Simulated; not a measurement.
Values are calculated unless marked as measured or tabulated.
Valence configurations of Fr (all share [Rn]). Level of theory: scalar-relativistic Kohn-Sham, r2SCAN, spin-polarised, spherical densities, finite nucleus; open shells are filled with parallel spins first (spin-orbit coupling, left out, can overturn this in heavy ions); meta-GGA in the generalised Kohn-Sham scheme; Fermi nuclear charge, rms radius 5.6951 fm (a radial shooting solver on a logarithmic mesh with Libxc functionals). Energies are relative to 7s1; eigenvalues in eV for spin up.

valence      E (eV)  moment (Bohr magnetons)   e(6d)   e(7p)   e(7s)
7s1           0.000                        1       -       -  -2.434
7s0.5 7p0.5   0.845                        1       -  -1.098  -2.680
6d0.5 7s0.5   1.083                        1  -0.469       -  -2.459
6d0.5 7p0.5   1.835                        1  -0.740  -1.154       -
6d1           2.033                        1  -0.634       -       -

NIST lists [Rn] 7s1 as the ground configuration; this level of theory agrees among the configurations tried. The energies are those of spherical high-spin densities, not of single terms. No valid solution was reached for [Rn] 5f1; [Rn] 5f0.5 7s0.5.

Time and hardware: 7 timed runs behind this (2 unconverged or failed) lasted 0.3 to 3.5 s of wall time each (median 0.31 s), on one thread (processor not recorded).
